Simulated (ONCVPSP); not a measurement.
PBE ONCV dataset for I, scalar-relativistic all-electron reference.

iodine, optimised norm-conserving Vanderbilt (ONCV), made with ONCVPSP 4.0.1 (PBE, scalar-relativistic). Core [Kr], reference 4d10 5s1.5 5p5.5. Waves: 5s: rc 1.75 bohr, ncon 4, nbas 9, qcut 3.5 1/bohr, 2 projectors, debl 3.3 Ha; 5p: rc 2.25 bohr, ncon 3, nbas 7, qcut 3.3 1/bohr, 2 projectors, debl 3.8 Ha; 4d: rc 0.95 bohr, ncon 4, nbas 9, qcut 9.8 1/bohr, 3 projectors, debl 3.8 Ha. Local part: polynomial inside 0.85 bohr (lpopt 5, dvloc0 6 Ha). Core correction: Teter function fitted to the true core (icmod 2), fcfact 0.6.

All-electron outer shells of the reference configuration (PBE, scalar-relativistic, ld1.x):

```
shell  level (eV)  outermost node (bohr)  outermost maximum (bohr)
   4s     -181.29                   0.37                      0.68
   4p     -128.26                   0.37                      0.72
   4d      -50.94                   0.35                      0.78
   5s      -17.77                   0.88                      1.70
   5p       -7.36                   0.96                      2.02
```

Results:

```json
{
 "Cutoffs needed": "72 Ha and 301 Ha (the cutoffs (Ha) at which the residual kinetic energy of the hardest occupied pseudo-wave falls to 1 and 0.1 mHa per electron)",
 "Ghost test": "ghosts flagged at negative energy: s at -216.9 eV, p at -1.23 eV; GHOST(+) flagged for s at 180.7 eV; a true bound ghost makes a file unfit for plane-wave use",
 "Configuration tests": "2 of 4 tests not solved or not reliable",
 "rms error of d²Exc/dni dnj": "5.21 mHa without and 0.58 mHa with the model core"
}
```

Generation and tests took about 5 s on one core of a shared server CPU.
